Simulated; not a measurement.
Results of a calculation; reference values are marked as such.
The table gives one normalised radial function P(r) = r R(r) of Ac53+ in [Kr] (r in bohr). Level of theory: non-relativistic Kohn-Sham, exchange-only PBE, spin-polarised, spherical densities, point nucleus; relativity is left out, which matters for an element this heavy (a radial shooting solver on a logarithmic mesh with Libxc functionals).

| r | P |
|---|---|
| 0.001463 | 0.0145 |
| 0.00186 | 0.0230 |
| 0.002365 | 0.0364 |
| 0.003006 | 0.0572 |
| 0.003821 | 0.0890 |
| 0.004858 | 0.1373 |
| 0.006176 | 0.2091 |
| 0.007851 | 0.3131 |
| 0.009901 | 0.4534 |
| 0.01259 | 0.6472 |
| 0.016 | 0.8913 |
| 0.02034 | 1.1705 |
| 0.02586 | 1.4409 |
| 0.03287 | 1.6184 |
| 0.04179 | 1.5781 |
| 0.05312 | 1.1839 |
| 0.067 | 0.3964 |
| 0.08517 | -0.7515 |
| 0.1083 | -1.9239 |
| 0.1376 | -2.6599 |
| 0.175 | -2.6291 |
| 0.2224 | -1.9196 |
| 0.2828 | -1.0099 |
| 0.3595 | -0.3616 |
| 0.4533 | -0.0856 |
| 0.5763 | -0.0108 |
| 0.7326 | -0.0007 |
| 0.9314 | 0.0000 |

Which n and l does it have? It may be an empty orbital.

Answer. n = 3, l = 1: the number of nodes gives n - l - 1 = 1, the rise at small r (about r^(l+1)) gives l, and the extent must fit the shell. The curve is that of 3p. 3p: eigenvalue -6449.0 eV, 1 radial node at r = 0.0732 bohr, <r> = 0.165 bohr, 90 % of the charge inside 0.245 bohr.

Cost: the run behind this needed 0.22 s on one thread (processor not recorded).
